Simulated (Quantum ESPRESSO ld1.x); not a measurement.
Excited configurations of Ac: one electron is placed in a higher orbital outside [Rn] 7s2. The ground configuration is [Rn] 6d1 7s2. Method: scalar-relativistic Kohn-Sham, LDA (Slater exchange, Perdew-Wang correlation), spin-polarised, spherical densities, point nucleus; open shells are filled with parallel spins first; computed with ld1.x of Quantum ESPRESSO 7.5. Excitation = E - E(ground); binding = E(ion) - E, where the ion is the core of charge +1; n* = 1/sqrt(2 binding) in atomic units, and the quantum defect is n - n*.

\begin{tabular}{lrrrrrr}
outer orbital & excitation (eV) & binding (eV) & n* & quantum defect & eigenvalue (eV) & <r> (bohr) \\ \hline
6f & 4.393 & 0.971 & 3.744 & 2.256 & -0.449 & 15.87 \\
7p & 1.501 & 3.862 & 1.877 & 5.123 & -2.121 & 5.723 \\
7d & 3.789 & 1.575 & 2.939 & 4.061 & -0.785 & 11.02 \\
7f & 4.680 & 0.684 & 4.459 & 2.541 & -0.388 & 26.96 \\
\end{tabular}

The Delta-SCF ionisation energy is 5.364 eV (NIST Atomic Spectra Database: 5.380 eV, measured). Self-interaction in the functional shifts the binding energies and quantum defects, so they are the method's values and not measured ones. Open shells are spherical and high-spin; term and fine-structure splittings are not resolved. Spin-orbit splitting is averaged out at the scalar-relativistic level.

Beside tabulated values, note that scalar-relativistic runs lack spin-orbit coupling.

Run times: 6 timed runs behind this took 0.83 to 1.2 s of wall time each (median 1 s), on one thread of Intel Xeon at 2.6 GHz. The hosts were shared with other jobs.
